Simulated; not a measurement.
Z-matrix (Å, degrees):
```
C
C 1 1.486
H 1 1.096 2 109.8
H 1 1.096 2 109.6 3 -116.0
H 1 1.090 2 111.8 3 122.3
S 2 1.619 1 124.9 3 -123.4
Si 2 1.872 1 120.8 3 58.8
F 7 1.594 2 109.4 1 -41.1
Cl 7 2.042 2 108.0 1 75.7
H 7 1.469 2 112.7 1 -162.7
```

The species carries charge 0 and has multiplicity 1.

Q: List the r2SCAN/def2-TZVPP orbital energies in eV. (Best estimate.)

A: the program gave: Occupied: -2753.72, -2409.36, -1793.08, -666.59, -275.28, -273.79, -255.12, -213.77, -193.65, -193.52, -193.52, -157.86, -157.81, -157.60, -143.33, -98.25, -98.21, -98.12, -31.72, -22.06, -21.66, -18.94, -15.21, -13.60, -12.14, -11.90, -11.78, -11.38, -11.01, -10.61, -9.71, -9.22, -8.81, -8.34, -8.13, -5.80. Lowest empty: -3.71, 0.07, 0.43, 0.93, 1.38, 1.57, 2.29, 3.06.
